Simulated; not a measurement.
Born–Oppenheimer molecular dynamics of C2H5NOSi (10 atoms, charge 0, multiplicity 1). It starts from a relaxed structure.

These are results of UKS B3LYP-D4/STO-3G, not measurements.

| Quantity | Value |
| --- | --- |
| ensemble | NVT, Nosé–Hoover chain |
| time step | 0.25 fs |
| steps asked | 223 |
| set temperature | 2000 K |
| thermostat | time constant 1 fs, chain length 1 |
| seed | 336720 |

First frame:

```xyz
10
Properties=species:S:1:pos:R:3
N -1.955 -0.486 -0.168
C -0.684 -0.205 -0.080
C 0.155 0.926 0.622
O 1.526 0.489 0.221
Si 0.948 -0.902 -0.685
H -2.490 0.269 0.390
H 0.033 0.943 1.731
H -0.082 1.948 0.241
H 1.393 -2.182 -0.162
H 1.240 -0.853 -2.106
```

(1) What does the run give?

(2) What happens to the structure?

(3) How do temperature and energy run in time?

Answers

(1) All steps were run.

```json
{
  "steps done": "223",
  "time covered": "55.75 fs",
  "mean temperature over the second half": "1992 K",
  "spread of the potential energy over the second half": "75.2 meV per atom",
  "mean potential energy of the second half above the start": "216.7 meV per atom"
}
```

The conserved energy stayed within 0.3 meV per atom of its start (net change 0.3 meV per atom), so the integration is sound. A run of 0.056 ps of so small a system gives no equilibrium averages. Limits of this set-up: minimal basis.

(2) The same pairs are bonded in the first frame and the last. Pairs count as bonded within 1.25 times the sum of covalent radii (0.12 Å more for H–H). This is one draw of velocities; another would differ in detail.

(3) 
```csv
time (fs),T (K),potential energy less start (eV),conserved less start (meV/atom)
0.0,2000,0.000,0.00
4.5,2118,1.315,0.12
9.0,2360,3.066,0.26
13.5,2368,3.303,0.20
18.0,2192,3.356,0.13
22.5,1921,3.316,0.16
27.0,1846,2.877,0.16
31.5,1865,2.642,0.17
36.0,1868,2.943,0.24
40.5,1715,1.792,0.09
45.0,1650,1.025,0.04
49.5,1673,1.466,0.08
54.0,1789,3.253,0.25
```

The run took 9.4 min on 1 thread of Arm Neoverse V2, on a shared host, peak memory 0.13 GiB.
